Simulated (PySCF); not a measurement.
C5H7FO, SMILES C1C(O[C@]1(C)F)=C. Heavy atoms are numbered as in [CH2:1]=[C:2]1[CH2:3][C@@:4]([CH3:5])([F:6])[O:7]1. Hydrogens are named by the atom that carries them.

Geometry optimised at B3LYP-D3(BJ)/def2-SVP. The structure was generated by enumeration; whether it is a known compound was not checked.

The numbers are results of B3LYP/def2-TZVP (PySCF), not measurements.

ESP charges are fitted to the potential on shells at 1.4 to 2.0 van der Waals radii. Atomic charges (e), one atom of each kind:

```json
[
 {"atom": "C1 (CH2)", "meta-Löwdin": "-0.35", "ESP fit": "-0.84", "Löwdin": "-0.23", "IAO": "-0.41", "Mulliken": "-0.35"},
 {"atom": "C2", "meta-Löwdin": "0.23", "ESP fit": "0.53", "Löwdin": "-0.28", "IAO": "0.23", "Mulliken": "0.19"},
 {"atom": "C3 (CH2)", "meta-Löwdin": "-0.26", "ESP fit": "-0.53", "Löwdin": "-0.16", "IAO": "-0.32", "Mulliken": "-0.20"},
 {"atom": "C4", "meta-Löwdin": "0.51", "ESP fit": "0.75", "Löwdin": "-0.45", "IAO": "0.52", "Mulliken": "0.38"},
 {"atom": "C5 (CH3)", "meta-Löwdin": "-0.35", "ESP fit": "-0.67", "Löwdin": "-0.26", "IAO": "-0.43", "Mulliken": "-0.35"},
 {"atom": "F6", "meta-Löwdin": "-0.31", "ESP fit": "-0.29", "Löwdin": "0.15", "IAO": "-0.32", "Mulliken": "-0.21"},
 {"atom": "O7", "meta-Löwdin": "-0.36", "ESP fit": "-0.41", "Löwdin": "0.27", "IAO": "-0.38", "Mulliken": "-0.28"},
 {"atom": "H on C1", "meta-Löwdin": "0.13", "ESP fit": "0.28", "Löwdin": "0.13", "IAO": "0.16", "Mulliken": "0.12"},
 {"atom": "H on C3", "meta-Löwdin": "0.14", "ESP fit": "0.17", "Löwdin": "0.15", "IAO": "0.17", "Mulliken": "0.12"},
 {"atom": "H on C5", "meta-Löwdin": "0.12", "ESP fit": "0.18", "Löwdin": "0.13", "IAO": "0.15", "Mulliken": "0.12"}
]
```

Computed Mayer and Wiberg (Löwdin basis) orders of the bonds:
```json
[
 {"bond": "C1–C2", "Mayer": "1.80", "Wiberg": "2.11"},
 {"bond": "C2–C3", "Mayer": "1.03", "Wiberg": "1.14"},
 {"bond": "C3–C4", "Mayer": "0.97", "Wiberg": "1.09"},
 {"bond": "C4–C5", "Mayer": "0.96", "Wiberg": "1.25"},
 {"bond": "C4–F6", "Mayer": "1.07", "Wiberg": "1.65"},
 {"bond": "C2–O7", "Mayer": "1.06", "Wiberg": "1.46"},
 {"bond": "C4–O7", "Mayer": "0.99", "Wiberg": "1.34"}
]
```
